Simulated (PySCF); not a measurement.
Isomers of CH3BO2. Isolated molecules, 0 K electronic values unless said otherwise. One relaxed conformer stands for each flexible species; it need not be the lowest. Strings in code marks are SMILES.

All values below come from TPSSh-D3(BJ)/def2-TZVP // B3LYP-D3(BJ)/def2-TZVP in PySCF. Delta-SCF ions had no search for a lower state. Excitations are Tamm–Dancoff values on a coarser integration grid. The basis has no diffuse functions, so Rydberg states are missing or too high.

```
species                        S1–T1 gap (TDA) (eV)  HOMO (eV)  vertical ionisation energy (Delta-SCF) (eV)  S1 oscillator strength
-----------------------------  --------------------  ---------  -------------------------------------------  ----------------------
`B(OC)=O`                                       ___      -8.05                                        11.20                     ___
`BOC=O` (B–O–C–O torsion 29°)                  0.47      -7.90                                        11.01                   0.002
`OC(=B)O`                                      0.60      -5.25                                         8.16                   0.000
`OC(B)=O`                                       ___      -7.42                                        10.53                     ___
```

Question: What belongs in the gaps?

Answer: 
- `B(OC)=O`, S1–T1 gap (TDA) (eV): 0.29
- `B(OC)=O`, S1 oscillator strength: 0.022
- `OC(B)=O`, S1–T1 gap (TDA) (eV): 1.00
- `OC(B)=O`, S1 oscillator strength: 0.048
